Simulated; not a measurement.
Compare A (`C=[C]([AlH2])[SiH2]O`) with its isomer B (`[OH][Al]1[CH2][CH]1[SiH3]`).

Isolated molecules relaxed with PBE0-D4/def2-TZVP; ΔE leaves out vibrations. CBS: MP2 limit from def2 TZ/QZ plus the TZ coupled-cluster correction, frozen cores. DFT in def2-TZVPP. B3LYP here is the variant with VWN-RPA as its local correlation; programs differ in this. Each species was taken in one conformer, which may not be the lowest. Close contacts that the SMILES don't draw, and that count in the energies: H···Al 1.90 Å in `[OH][Al]1[CH2][CH]1[SiH3]`.

(1) Which is lower in electronic energy at CCSD(T)/CBS, and by how much? (An estimate is asked.)

(2) Give E(B) − E(A) in kcal/mol with MP2/def2-TZVPP, B3LYP-D4, PBE-D4, ωB97M-V, CCSD/def2-TZVPP, B2PLYP, B3LYP. (An estimate is asked.)

Largest T1 diagnostic: 0.013.

## Answers

(1) The program gave: A, by 5.5 kcal/mol.

(2) The program gave: MP2/def2-TZVPP 3.0, B3LYP-D4 9.1, PBE-D4 -0.4, ωB97M-V 4.7, CCSD/def2-TZVPP 7.5, B2PLYP 7.3, B3LYP 8.8. The order is the other way round with PBE-D4.

From PBE to PBE0 (25 % exact exchange), in def2-TZVPP and without D4, E(B) − E(A) moves by +0.9 kcal/mol. In def2-TZVPP, CCSD(T) changes the Hartree–Fock value by −14.9 kcal/mol (the triples alone add −1.4 kcal/mol) and MP2 changes it by −18.0 kcal/mol.

Wall times of runs on species here (12 atoms): PBE-D4/def2-TZVPP single point (2 runs), 1.8 to 3 s each; B3LYP-D4/def2-TZVPP single point (2 runs), 3.6 to 5.5 s each; PBE0-D4/def2-TZVP relaxation (2 runs), 26 s to 2.8 min each; PBE0-D4/def2-TZVP vibrational analysis, 2.9 min. They ran on 4 threads of Intel Xeon Platinum 8581C (where recorded). Some hosts were shared with other jobs. The program was a development build.
